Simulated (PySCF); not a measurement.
## One change at a time: excitation energies

Computed with PySCF, TDDFT wB97X-D/def2-SVPD, vertical, gas phase, core orbitals frozen in the response. Geometries: GFN2-xTB; one conformer of each isolated species. Triplets are in the Tamm–Dancoff approximation.

Parent: `c1cncpc1`, with lowest singlet excitation energy 3.90 eV, HOMO–LUMO gap 8.80 eV, HOMO energy -9.00 eV, mean static polarisability 74.6 au, lowest triplet energy 3.30 eV, LUMO energy -0.20 eV. Its spectrum: 318 nm (f 0.005); 289 nm (f 0.001); 250 nm (f 0.064); 233 nm (f 0.114); 223 nm (f 0.011).

Shifts from the parent:

| change | SMILES | Δ S1 (eV) | Δ gap (eV) | Δ HOMO (eV) | Δ α (au) | Δ T1 (eV) | Δ LUMO (eV) |
| --- | --- | --- | --- | --- | --- | --- | --- |
| H replaced by cPr | c1cnc(C2CC2)pc1 | -0.04 | -0.30 | +0.40 | +35.3 | -0.24 | +0.10 |
| H replaced by Cl | Clc1ncccp1 | +0.28 | -0.22 | -0.15 | +15.5 | -0.22 | -0.38 |
| H replaced by C2H5 | CCc1ccpcn1 | +0.11 | +0.05 | +0.14 | +26.6 | -0.05 | +0.19 |
| H replaced by CH3 | Cc1ncccp1 | -0.03 | -0.05 | +0.15 | +13.8 | -0.10 | +0.10 |
| H replaced by COCH3 | CC(=O)c1ncccp1 | -0.74 | -0.77 | +0.12 | +27.6 | -0.55 | -0.65 |
| H replaced by COCH3 | CC(=O)c1ccpcn1 | -0.60 | -0.75 | -0.16 | +29.6 | -0.37 | -0.91 |
| H replaced by vinyl | C=Cc1ncccp1 | -0.04 | -0.59 | +0.51 | +31.1 | -0.45 | -0.08 |
| H replaced by F | Fc1ccpcn1 | +0.57 | +0.22 | -0.28 | +0.9 | 0.00 | -0.06 |

(1) Predict the same shifts for this change: H replaced by SCH3 (`CSc1ncccp1`).

Answers

(1) Δ lowest singlet excitation energy -0.04 eV, Δ HOMO–LUMO gap -1.07 eV, Δ HOMO energy +1.02 eV, Δ mean static polarisability +38.2 au, Δ lowest triplet energy -0.53 eV, Δ LUMO energy -0.05 eV. Spectrum: 3.86 eV (f 0.045); 4.07 eV (f 0.005); 4.56 eV (f 0.224); 4.64 eV (f 0.001); 5.41 eV (f 0.000). S1 falls most with H replaced by COCH3 (-0.74 eV), and it rises most with H replaced by F (+0.57 eV). S1 is simply the lowest singlet of each species and needn't be the same kind of state throughout. Over these 9 changes the shifts of S1 and of the HOMO–LUMO gap correlate with r = 0.69.

Lowest levels of each derivative:
- `c1cnc(C2CC2)pc1`: 3.86 eV (f 0.004); 4.44 eV (f 0.001); 4.56 eV (f 0.067)
- `CSc1ncccp1`: 3.86 eV (f 0.045); 4.07 eV (f 0.005); 4.56 eV (f 0.224)
- `Clc1ncccp1`: 4.18 eV (f 0.006); 4.61 eV (f 0.067); 4.65 eV (f 0.001)
- `CCc1ccpcn1`: 4.01 eV (f 0.005); 4.30 eV (f 0.001); 4.85 eV (f 0.090)
- `Cc1ncccp1`: 3.87 eV (f 0.005); 4.34 eV (f 0.001); 4.77 eV (f 0.082)
- `CC(=O)c1ncccp1`: 3.16 eV (f 0.001); 4.00 eV (f 0.004); 4.20 eV (f 0.000)
- `CC(=O)c1ccpcn1`: 3.30 eV (f 0.001); 3.94 eV (f 0.003); 4.40 eV (f 0.000)
- `C=Cc1ncccp1`: 3.86 eV (f 0.002); 3.99 eV (f 0.004); 4.37 eV (f 0.090)
- `Fc1ccpcn1`: 4.48 eV (f 0.004); 4.59 eV (f 0.002); 4.82 eV (f 0.063)

Run times: 10 timed runs behind this (TDDFT wB97X-D/def2-SVPD; inputs of 10 to 17 atoms) took 22 s to 2.9 min of wall time each (median 68 s), on one thread of Arm Neoverse N1 or Arm Neoverse V1 (where recorded). Some hosts were shared, so the times are rough.
